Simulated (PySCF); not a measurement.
Isomers of C7H10 side by side.

PySCF, wB97X-D/def2-SVPD, density fitting, gas phase; each molecule at its own PBE0-D3(BJ)/def2-SVP geometry, one conformer. Singlet excitations by full TDDFT with frozen cores, triplets by Tamm–Dancoff TDDFT and ionisation energies by ΔSCF, from the lowest of the holes tried. 

Torsions of the conformers computed, which needn't be the lowest (atom-mapped SMILES):
- `[CH2:1]=[CH:2][C:3](=[CH2:4])/[CH:5]=[CH:6]/[CH3:7]`: C1–C2–C3–C4 -156°, C2–C3–C5–C6 24°
- `[CH2:1]=[CH:2][C:3]([CH:4]=[CH2:5])=[CH:6][CH3:7]`: C1–C2–C3–C4 10°, C2–C3–C4–C5 -139°
- `[CH2:1]=[C:2]1[CH:3]=[C:4]1[CH2:5][CH2:6][CH3:7]`: C3–C4–C5–C6 0°, C4–C5–C6–C7 180°
- `[CH2:1]=[CH:2][C:3](=[CH2:4])/[CH:5]=[CH:6]\[CH3:7]`: C1–C2–C3–C4 174°, C2–C3–C5–C6 -64°

The conformers of `C1=C[C@H]2CC[C@@H]1C2` aren't listed.

Reference: `CC1=CCC=CC1`, with HOMO energy -8.29 eV, LUMO energy 2.22 eV, lowest singlet excitation 6.07 eV, lowest triplet excitation 4.32 eV, mean polarisability 80.8 au and vertical ionisation energy 8.47 eV.

Changes against it:

| molecule | Δ electronic energy (kcal/mol) | Δ HOMO energy (eV) | Δ LUMO energy (eV) | Δ lowest singlet excitation (eV) | Δ lowest triplet excitation (eV) | Δ mean polarisability (au) | Δ vertical ionisation energy (eV) |
| --- | --- | --- | --- | --- | --- | --- | --- |
| C=C1CC/C1=C\C | +25.6 | +0.29 | -1.39 | -0.91 | -1.34 | +7.3 | -0.37 |
| C=CC(C=C)=CC | +26.7 | +0.20 | -1.47 | -0.86 | -1.27 | +11.5 | -0.30 |
| C1=C[C@H]2CC[C@@H]1C2 | +2.6 | -0.38 | -0.09 | +0.55 | -0.14 | -6.3 | +0.38 |
| C=CC(=C)/C=C\C | +27.3 | -0.05 | -1.46 | -0.64 | -1.16 | +8.8 | -0.03 |

Rows whose labels were lost:

```tsv
row	Δ electronic energy (kcal/mol)	Δ HOMO energy (eV)	Δ LUMO energy (eV)	Δ lowest singlet excitation (eV)	Δ lowest triplet excitation (eV)	Δ mean polarisability (au)	Δ vertical ionisation energy (eV)
P	+26.6	+0.23	-1.42	-0.88	-1.31	+6.0	-0.31
Q	+26.2	+0.23	-1.49	-0.79	-1.32	+11.9	-0.33
R	+54.0	+0.77	-0.52	-1.32	-0.65	+4.9	-0.75
```

Task: Which row belongs to which of `C=C1CC/C1=C/C`, `C=CC(=C)/C=C/C` and `C=C1C=C1CCC`?

Result: P = `C=C1CC/C1=C/C`, Q = `C=CC(=C)/C=C/C` and R = `C=C1C=C1CCC`. P and Q are told apart most clearly by the mean polarisability (+6.0 against +11.9 au); P and R are told apart most clearly by the electronic energy (+26.6 against +54.0 kcal/mol); Q and R are told apart most clearly by the electronic energy (+26.2 against +54.0 kcal/mol); P comes close to the labelled row of `C=C1CC/C1=C\C` in every column; Q comes close to the labelled row of `C=CC(C=C)=CC` in every column.

Note: wB97X-D ran without an empirical dispersion term, which enters the total energy and its gradient alone.

Cost: 8 timed runs behind this (TDDFT wB97X-D/def2-SVPD; inputs of 17 atoms) took 64 s to 2.6 min of wall time each (median 81 s), on one thread (processor not recorded).
